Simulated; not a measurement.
Results of a calculation; reference values are marked as such.
Species: Ne+. Configuration: [He] 2s1 2p5 3p1 (not the ground configuration). Level of theory: Dirac Kohn-Sham, PBE, spin-unpolarised, spherical densities, finite nucleus; open shells fill j = l - 1/2 first; Fermi nuclear charge, rms radius 3.0055 fm (a radial shooting solver on a logarithmic mesh with Libxc functionals).

Unscreened Slater integrals over Kohn-Sham orbitals (hartree). Large and small components are both included. Empty in this configuration: 3p3/2.

integral            value
F0(3p1/2,3p1/2)   0.24565
F0(3p1/2,2p3/2)   0.33199
G2(3p1/2,2p3/2)  0.019546
F0(3p1/2,2p1/2)   0.33205
G0(3p1/2,2p1/2)  0.020583
F0(3p1/2,2s1/2)   0.33063
G1(3p1/2,2s1/2)  0.016832
F0(3p1/2,3p3/2)   0.24552
G2(3p1/2,3p3/2)   0.12673
F0(2p3/2,2p3/2)    1.1236
F2(2p3/2,2p3/2)   0.51163
F0(2p3/2,2p1/2)    1.1248
G2(2p3/2,2p1/2)   0.51183
F0(2p3/2,2s1/2)    1.1012
G1(2p3/2,2s1/2)   0.66553
F0(2p3/2,3p3/2)   0.33167
F2(2p3/2,3p3/2)  0.049393
G0(2p3/2,3p3/2)  0.020567
G2(2p3/2,3p3/2)  0.019557
F0(2p1/2,2p1/2)    1.1259
F0(2p1/2,2s1/2)    1.1022
G1(2p1/2,2s1/2)   0.66571
F0(2p1/2,3p3/2)   0.33173
G2(2p1/2,3p3/2)  0.019549
F0(2s1/2,2s1/2)    1.0899
F0(2s1/2,3p3/2)   0.33031
G1(2s1/2,3p3/2)  0.016877
F0(3p3/2,3p3/2)   0.24540
F2(3p3/2,3p3/2)   0.12667

Timing: the calculation behind this took 0.03 s of wall time on one thread (processor not recorded).
